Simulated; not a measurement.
Process, species as SMILES: C=CC[SiH3] [prop-2-enylsilane] -> C([C]=C)[SiH3] + H atom (the C-H bond breaks)

Property: bond dissociation energy (enthalpy at 298 K), in kcal/mol. Conventions: no dispersion term unless named; open shells spin-unrestricted; non-relativistic; six Cartesian d functions in 6-31G* and its kin unless marked 5d; spin-orbit terms left out; 6-311+G** with 5d, 6d on Na to Ar; LANL2DZ with its own core potentials from Na on. Ab initio and DFT rows: single points at B3LYP-D3(BJ) geometries, with unscaled harmonic terms from B3LYP/6-31G* at its own minima.

```
level             program  bond dissociation energy (enthalpy at 298 K) (kcal/mol)
----------------  -------  -------------------------------------------------------
B3LYP/STO-3G      unnamed                                                    131.3
B3LYP/3-21G       unnamed                                                    106.0
B3LYP/LANL2DZ     unnamed                                                    105.6
B3LYP/6-31G       unnamed                                                    104.9
B3LYP/6-31G*      unnamed                                                    104.7
B3LYP/6-31+G*     unnamed                                                    104.0
B3LYP/6-31G**     unnamed                                                    105.6
B3LYP/def2-SVP    unnamed                                                    103.6
B3LYP/cc-pVDZ     unnamed                                                    103.2
B3LYP/6-311+G**   unnamed                                                    103.8
B3LYP/def2-TZVPD  unnamed                                                    103.7
```

No value to compare with is used here. The 10 habitual levels span 103.2 (B3LYP/cc-pVDZ) to 131.3 kcal/mol (B3LYP/STO-3G); B3LYP/def2-TZVPD gives 103.7.

The sets are all those run for this method; left out are runs that failed, that the program found above a lower state of the same kind, or whose <S^2> lies over 0.5 above the pure value.
